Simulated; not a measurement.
Si III, 12 electrons, occupied as [Ne] 3s2 (the NIST ground configuration). Method: scalar-relativistic Kohn-Sham, BLYP, spin-polarised, spherical densities, finite nucleus; Fermi nuclear charge, rms radius 3.1224 fm; computed with a radial shooting solver on a logarithmic mesh with Libxc functionals.

Normalised radial functions P(r) = r R(r), r in bohr:

```
   r/bohr * 3s (the largest magnitude, 0.789, reaches the edge; | marks zero)
  0.01181                             |  *
  0.01331                             |  *
  0.01489                             |   *
  0.01679                             |   *
  0.01893                             |   *
  0.02134                             |    *
  0.02406                             |    *
  0.02713                             |    *
  0.03059                             |     *
  0.03449                             |     *
  0.03858                             |     *
  0.04349                             |      *
  0.04904                             |      *
  0.05529                             |      *
  0.06234                             |      *
  0.07029                             |      *
  0.07925                             |     *
  0.08936                             |     *
  0.09995                             |    *
   0.1127                             |   *
   0.1271                             | *
   0.1433                             |*
   0.1615                            *|
   0.1821                          *  |
   0.2053                       *     |
   0.2315                     *       |
    0.259                   *         |
    0.292                  *          |
   0.3292                *            |
   0.3712                *            |
   0.4185                *            |
   0.4718                 *           |
    0.532                    *        |
   0.5998                       *     |
   0.6709                           * |
   0.7564                             | *
   0.8529                             |      *
   0.9616                             |            *
    1.084                             |                 *
    1.222                             |                     *
    1.378                             |                        *
    1.554                             |                          *
    1.738                             |                          *
     1.96                             |                         *
     2.21                             |                      *
    2.491                             |                   *
    2.809                             |               *
    3.167                             |           *
    3.571                             |       *
    4.026                             |    *
    4.504                             |  *
    5.078                             | *
    5.725                             |*
    6.455                             *
```

3s: eigenvalue -28.480 eV, 2 radial nodes at r = 0.149, 0.715 bohr, <r> = 1.95 bohr, 90 % of the charge inside 2.91 bohr.

Timing: the calculation behind this took 0.13 s of wall time on one thread (processor not recorded).
